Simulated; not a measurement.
Values are calculated unless marked as measured or tabulated.
All-electron atom: Rn30+ in [Kr] 4d10 4f10. Code: a radial shooting solver on a logarithmic mesh with Libxc functionals. Model: scalar-relativistic Kohn-Sham, LB94 model potential, spin-polarised, spherical densities, finite nucleus; open shells are filled with parallel spins first (spin-orbit coupling, left out, can overturn this in heavy ions); Fermi nuclear charge, rms radius 5.6915 fm.

Normalised radial functions P(r) = r R(r), r in bohr:

```
   r/bohr * 4s down, o 4d up (the largest magnitude, 2.02, reaches the edge; | marks zero, & curves that meet)
 0.001071                             o  *
 0.001208                             o   *
 0.001362                             o   *
 0.001547                             o   *
 0.001745                             o    *
 0.001967                             o    *
 0.002218                             o    *
 0.002501                             o     *
 0.002842                             o     *
 0.003205                             o     *
 0.003613                             o      *
 0.004074                             o      *
  0.00463                             o      *
 0.005221                             o      *
 0.005886                             o      *
 0.006637                             o      *
 0.007483                             o      *
 0.008505                             o      *
 0.009589                             o     *
  0.01081                             o    *
  0.01219                             o   *
  0.01374                             |o *
  0.01562                             |&
  0.01761                             *o
  0.01986                           * |o
  0.02239                         *   | o
  0.02525                       *     | o
  0.02869                     *       |  o
  0.03235                   *         |   o
  0.03648                  *          |    o
  0.04113                  *          |     o
  0.04637                  *          |       o
   0.0527                    *        |        o
  0.05942                       *     |          o
    0.067                           * |           o
  0.07554                             | *           o
  0.08517                             |      *       o
   0.0968                             |           *  o
   0.1091                             |             o*
   0.1231                             |            o  *
   0.1387                             |         o    *
   0.1564                             |     o    *
   0.1778                             o   *
   0.2005                       o *   |
    0.226                 &           |
   0.2548          * o                |
   0.2896    *  o                     |
   0.3266  *  o                       |
   0.3682   * o                       |
   0.4151      &                      |
   0.4681         o *                 |
    0.532             o  *            |
   0.5998                  o  *       |
   0.6763                     o  *    |
   0.7625                        o  * |
   0.8597                           o*|
   0.9771                            o*
    1.102                             &
    1.242                             &
```

4s down: eigenvalue -1965.2 eV, 3 radial nodes at r = 0.0173, 0.0711, 0.190 bohr, <r> = 0.350 bohr, 90 % of the charge inside 0.499 bohr. 4d up: eigenvalue -1429.9 eV, 1 radial node at r = 0.178 bohr, <r> = 0.380 bohr, 90 % of the charge inside 0.559 bohr.

Run time: the calculation behind this took 0.39 s of wall time on one thread (processor not recorded).
